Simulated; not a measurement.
Relaxation of [silicon monosulfide]+ (multiplicity 2; pre-relaxed with PBE0/def2-TZVP). Method: frozen-core CCSD(T)/def2-TZVP, unrestricted as run.

Input:
```yaml
crystal:
  periodic: [false, false, false]
  atoms:
    - { symbol: Si, position_ang: [1.03544, -0.001939, -0.015718] }
    - { symbol: S, position_ang: [-1.03544, 0.001939, 0.015718] }
basis:
  gaussian: { orbitals: def2-TZVP }
correlation:
  method: ccsd_t
scf:
  omitted_lower_state_checks: [cluster_reference, increment]
total_charge: 1
magnetization:
  spin_polarized: true
  initial_magnetization: 1
relax:
  f_tol: 0.004
  max_steps: 150
  escape_saddle: false
```

Output:

```
[...]
cycle   2  -6.39296671 eV  change   -2.6e-1 eV  update   3.1e-2  0.18 s
cycle   3  -6.45590653 eV  change   -6.3e-2 eV  update   1.6e-2  0.19 s
cycle   4  -6.45366247 eV  change    2.2e-3 eV  update   5.2e-3  0.18 s
cycle   5  -6.45334837 eV  change    3.1e-4 eV  update   2.1e-3  0.17 s
cycle   6  -6.45311109 eV  change    2.4e-4 eV  update   8.3e-4  0.18 s
cycle   7  -6.45312740 eV  change   -1.6e-5 eV  update   3.0e-4  0.18 s
cycle   8  -6.45322502 eV  change   -9.8e-5 eV  update   1.3e-4  0.16 s
cycle   9  -6.45319531 eV  change    3.0e-5 eV  update   6.6e-5  0.16 s
cycle  10  -6.45319884 eV  change   -3.5e-6 eV  update   2.9e-5  0.18 s
cycle  11  -6.45320733 eV  change   -8.5e-6 eV  update   1.1e-5  0.17 s
cycle  12  -6.45320615 eV  change    1.2e-6 eV  update   3.8e-6  0.17 s
cycle  13  -6.45320567 eV  change    4.8e-7 eV  update   1.6e-6  0.17 s
cycle  14  -6.45320433 eV  change    1.3e-6 eV  update   7.2e-7  0.19 s
cycle  15  -6.45320420 eV  change    1.3e-7 eV  update   2.7e-7  0.18 s
cycle  16  -6.45320414 eV  change    5.2e-8 eV  update   1.2e-7  0.19 s
cycle  17  -6.45320419 eV  change   -4.2e-8 eV  update   6.2e-8  0.18 s
cycle  18  -6.45320422 eV  change   -3.2e-8 eV  update   3.3e-8  0.18 s
perturbative tasks: 0 of 16320
perturbative tasks: 816 of 16320
perturbative tasks: 1632 of 16320
perturbative tasks: 2448 of 16320
perturbative tasks: 3264 of 16320
perturbative tasks: 4080 of 16320
perturbative tasks: 4896 of 16320
perturbative tasks: 5712 of 16320
perturbative tasks: 6528 of 16320
perturbative tasks: 7344 of 16320
perturbative tasks: 8160 of 16320
perturbative tasks: 8976 of 16320
perturbative tasks: 9792 of 16320
perturbative tasks: 10608 of 16320
perturbative tasks: 11424 of 16320
perturbative tasks: 12240 of 16320
perturbative tasks: 13056 of 16320
perturbative tasks: 13872 of 16320
perturbative tasks: 14688 of 16320
perturbative tasks: 15504 of 16320
perturbative correction -0.33089208 eV, -0.0121600598 hartree
the calculation of the forces begins
relax step   1: F+E_penalty+E_count = -18678.28769675 eV  Δ(F+E_penalty+E_count) = +0.000e0 eV  max|allowed force component| = 1.601e-1 eV/Å  Δτ_max = 0.0000 Å  (925 SCF iters, accepted)
these checks for a lower state are left out or cut short: starts, cluster_reference, orbital_swaps, neighbouring_geometries, increment
integrals: 0.07 GiB planned
476 factors; integrals over basis functions are off by at most 3.1e-4 eV
mean field: 0.14 GiB planned
mean field evaluation 256: about -18671.5002 eV, gradient 1.3e-6 eV
mean field -18671.50023891 eV, -686.1649777824 hartree, gradient 1.4e-6 eV, S^2 0.764362; 0 other end points of the search recorded, 0 dependent functions left out
10 core orbitals not correlated
reference -18671.50023891 eV, -686.1649777824 hartree; 5, 4 occupied and 59, 60 virtual orbitals, 476 factors
densities: 0.30 GiB planned
second order -5.52557712 eV of doubles, -0.00000000 eV of singles
coupled cluster: 0.22 GiB planned
cycle   1  -6.13191071 eV  change   -6.1e-1 eV  update   8.2e-2  0.13 s
cycle   2  -6.39409105 eV  change   -2.6e-1 eV  update   3.1e-2  0.13 s
cycle   3  -6.45847005 eV  change   -6.4e-2 eV  update   1.7e-2  0.12 s
cycle   4  -6.45621389 eV  change    2.3e-3 eV  update   5.3e-3  0.13 s
cycle   5  -6.45589686 eV  change    3.2e-4 eV  update   2.2e-3  0.13 s
cycle   6  -6.45565649 eV  change    2.4e-4 eV  update   8.6e-4  0.13 s
cycle   7  -6.45566998 eV  change   -1.3e-5 eV  update   3.0e-4  0.12 s
cycle   8  -6.45577151 eV  change   -1.0e-4 eV  update   1.3e-4  0.13 s
cycle   9  -6.45574190 eV  change    3.0e-5 eV  update   6.8e-5  0.14 s
cycle  10  -6.45574505 eV  change   -3.2e-6 eV  update   3.0e-5  0.14 s
cycle  11  -6.45575411 eV  change   -9.1e-6 eV  update   1.2e-5  0.12 s
cycle  12  -6.45575279 eV  change    1.3e-6 eV  update   4.0e-6  0.14 s
cycle  13  -6.45575255 eV  change    2.4e-7 eV  update   1.7e-6  0.12 s
cycle  14  -6.45575085 eV  change    1.7e-6 eV  update   7.6e-7  0.16 s
cycle  15  -6.45575071 eV  change    1.4e-7 eV  update   3.1e-7  0.14 s
cycle  16  -6.45575078 eV  change   -7.4e-8 eV  update   1.3e-7  0.15 s
cycle  17  -6.45575084 eV  change   -5.5e-8 eV  update   6.3e-8  0.15 s
cycle  18  -6.45575081 eV  change    2.4e-8 eV  update   3.5e-8  0.14 s
perturbative tasks: 0 of 16320
perturbative tasks: 816 of 16320
perturbative tasks: 1632 of 16320
perturbative tasks: 2448 of 16320
perturbative tasks: 3264 of 16320
perturbative tasks: 4080 of 16320
perturbative tasks: 4896 of 16320
perturbative tasks: 5712 of 16320
perturbative tasks: 6528 of 16320
perturbative tasks: 7344 of 16320
perturbative tasks: 8160 of 16320
perturbative tasks: 8976 of 16320
perturbative tasks: 9792 of 16320
perturbative tasks: 10608 of 16320
perturbative tasks: 11424 of 16320
perturbative tasks: 12240 of 16320
perturbative tasks: 13056 of 16320
perturbative tasks: 13872 of 16320
perturbative tasks: 14688 of 16320
perturbative tasks: 15504 of 16320
perturbative correction -0.33235525 eV, -0.0122138300 hartree
the calculation of the forces begins
relax step   2: F+E_penalty+E_count = -18678.28834497 eV  Δ(F+E_penalty+E_count) = -6.482e-4 eV  max|allowed force component| = 3.818e-3 eV/Å  Δτ_max = 0.0042 Å  (49 SCF iters, accepted)
these checks for a lower state are left out or cut short: cluster_reference, increment
integrals: 0.07 GiB planned
476 factors; integrals over basis functions are off by at most 3.1e-4 eV
mean field: 0.14 GiB planned
mean field evaluation 288: about -18671.4999 eV, gradient 3.7e-2 eV
mean field evaluation 320: about -18671.3730 eV, gradient 1.0e0 eV
mean field evaluation 352: about -18671.4886 eV, gradient 8.7e-1 eV
mean field evaluation 384: about -18670.1287 eV, gradient 2.9e0 eV
mean field evaluation 416: about -18671.5002 eV, gradient 1.4e-6 eV
mean field -18671.50023891 eV, -686.1649777824 hartree, gradient 1.4e-6 eV, S^2 0.764362; 16 other end points of the search recorded, 0 dependent functions left out
10 core orbitals not correlated
reference -18671.50023891 eV, -686.1649777824 hartree; 5, 4 occupied and 59, 60 virtual orbitals, 476 factors
densities: 0.30 GiB planned
second order -5.52557712 eV of doubles, -0.00000000 eV of singles
coupled cluster: 0.22 GiB planned
cycle   1  -6.13191071 eV  change   -6.1e-1 eV  update   8.2e-2  0.15 s
cycle   2  -6.39409105 eV  change   -2.6e-1 eV  update   3.1e-2  0.12 s
cycle   3  -6.45847005 eV  change   -6.4e-2 eV  update   1.7e-2  0.12 s
cycle   4  -6.45621389 eV  change    2.3e-3 eV  update   5.3e-3  0.13 s
cycle   5  -6.45589686 eV  change    3.2e-4 eV  update   2.2e-3  0.12 s
cycle   6  -6.45565649 eV  change    2.4e-4 eV  update   8.6e-4  0.12 s
cycle   7  -6.45566998 eV  change   -1.3e-5 eV  update   3.0e-4  0.12 s
cycle   8  -6.45577151 eV  change   -1.0e-4 eV  update   1.3e-4  0.11 s
cycle   9  -6.45574190 eV  change    3.0e-5 eV  update   6.8e-5  0.12 s
cycle  10  -6.45574505 eV  change   -3.2e-6 eV  update   3.0e-5  0.10 s
cycle  11  -6.45575410 eV  change   -9.0e-6 eV  update   1.2e-5  0.12 s
cycle  12  -6.45575279 eV  change    1.3e-6 eV  update   4.0e-6  0.12 s
cycle  13  -6.45575255 eV  change    2.4e-7 eV  update   1.7e-6  0.12 s
cycle  14  -6.45575086 eV  change    1.7e-6 eV  update   7.6e-7  0.12 s
cycle  15  -6.45575070 eV  change    1.6e-7 eV  update   3.1e-7  0.12 s
cycle  16  -6.45575077 eV  change   -6.9e-8 eV  update   1.3e-7  0.13 s
cycle  17  -6.45575082 eV  change   -5.3e-8 eV  update   6.3e-8  0.12 s
cycle  18  -6.45575084 eV  change   -2.1e-8 eV  update   3.6e-8  0.12 s
perturbative tasks: 0 of 16320
perturbative tasks: 816 of 16320
perturbative tasks: 1632 of 16320
perturbative tasks: 2448 of 16320
perturbative tasks: 3264 of 16320
perturbative tasks: 4080 of 16320
perturbative tasks: 4896 of 16320
perturbative tasks: 5712 of 16320
perturbative tasks: 6528 of 16320
perturbative tasks: 7344 of 16320
perturbative tasks: 8160 of 16320
perturbative tasks: 8976 of 16320
perturbative tasks: 9792 of 16320
perturbative tasks: 10608 of 16320
perturbative tasks: 11424 of 16320
perturbative tasks: 12240 of 16320
perturbative tasks: 13056 of 16320
perturbative tasks: 13872 of 16320
perturbative tasks: 14688 of 16320
perturbative tasks: 15504 of 16320
perturbative correction -0.33235526 eV, -0.0122138304 hartree
the calculation of the forces begins
Total energy: -18678.28834501 eV, -686.4144360804 hartree
Atom 0 at     1.039610    -0.001947    -0.015781 Å, force    -0.003818     0.000007     0.000058 eV/Å
Atom 1 at    -1.039610     0.001947     0.015781 Å, force     0.003818    -0.000007    -0.000058 eV/Å
Dipole moment:     0.503717    -0.000943    -0.007646 e Å
Checks for a lower state left out: cluster_reference, increment
```

Vibrations at the relaxed geometry, end of the output:

```
perturbative tasks: 816 of 16320
perturbative tasks: 1632 of 16320
perturbative tasks: 2448 of 16320
perturbative tasks: 3264 of 16320
perturbative tasks: 4080 of 16320
perturbative tasks: 4896 of 16320
perturbative tasks: 5712 of 16320
perturbative tasks: 6528 of 16320
perturbative tasks: 7344 of 16320
perturbative tasks: 8160 of 16320
perturbative tasks: 8976 of 16320
perturbative tasks: 9792 of 16320
perturbative tasks: 10608 of 16320
perturbative tasks: 11424 of 16320
perturbative tasks: 12240 of 16320
perturbative tasks: 13056 of 16320
perturbative tasks: 13872 of 16320
perturbative tasks: 14688 of 16320
perturbative tasks: 15504 of 16320
perturbative correction -0.33279646 eV, -0.0122300445 hartree
the calculation of the forces begins
Total energy: -18678.28834506 eV, -686.4144360824 hartree
Atom 0 at     1.039610    -0.001947    -0.015781 Å, force    -0.003817     0.000007     0.000058 eV/Å
Atom 1 at    -1.039610     0.001947     0.015781 Å, force     0.003817    -0.000007    -0.000058 eV/Å
Dipole moment:     0.503717    -0.000943    -0.007646 e Å
Vibrations: 592.14 cm⁻¹, zero-point energy 0.036708 eV
Checks for a lower state left out: cluster_reference, increment
```

Outcome: the intended bonds are there; minimum. No other multiplicity that converged ends lower. <S²> of the reference = 0.76. Bonds are judged by distance (1.2 times the sum of covalent radii, 1.32 for bridging hydrogen, 1.5 where pieces are held stiffly; atoms across a flat four-ring of two O, N, S or halogen bridges, and doubly bridged s-block atoms, are not joined).
